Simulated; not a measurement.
The samarium ion Sm2+, 60 electrons, occupied as [Kr] 4d10 4f6 5s2 5p4 5f2 (not the ground configuration).

Calculated with a radial shooting solver on a logarithmic mesh with Libxc functionals: Dirac Kohn-Sham, LDA (Slater exchange, Perdew-Wang correlation), spin-unpolarised, spherical densities, finite nucleus; open shells are shared between the two j in proportion to 2j + 1; Fermi nuclear charge, rms radius 5.0819 fm.

Energy parts (hartree):
total: -10423.1951
kinetic: 11297.4649
electron-nucleus: -25485.1799
Hartree: 3992.5907
exchange-correlation: -228.0708

Orbitals (lengths in bohr, moments of r in powers of bohr):
orbital      occ.  eigenvalue (hartree)      <r^4>      <r>
1s1/2           2             -1712.917  1.321e-06  0.02276
2s1/2           2             -280.7122  0.0002118  0.09656
2p1/2           2             -266.2688  0.0001316  0.08075
2p3/2           4             -244.1393  0.0001697  0.08738
3s1/2           2             -62.28386   0.008365   0.2548
3p1/2           2             -56.04833   0.007649   0.2444
3p3/2           4             -51.56868   0.009259   0.2571
3d3/2           4             -40.70532   0.006807   0.2287
3d5/2           6             -39.73106   0.007222   0.2327
4s1/2           2             -13.19041     0.2103   0.5798
4p1/2           2             -10.80003     0.2418   0.5937
4p3/2           4              -9.81278     0.2929   0.6231
4d3/2           4              -5.87018     0.4322   0.6656
4d5/2           6              -5.69400     0.4598   0.6760
5s1/2           2              -2.59886      6.515    1.375
5p1/2     1.33333              -1.92592      10.08    1.519
5p3/2     2.66667              -1.77731      12.28    1.596
4f5/2     2.57143              -1.13542      2.987   0.9220
4f7/2     3.42857              -1.11428      3.138   0.9326
5f5/2    0.857143              -0.27335       1021    4.759
5f7/2     1.14286              -0.27260       1033    4.776

The highest occupied level is 5f7/2 at -7.418 eV. The density falls to 0.001 e/bohr^3 at r = 5.48 bohr.

Time and hardware: the calculation behind this needed 0.17 s of wall time on one thread (processor not recorded).
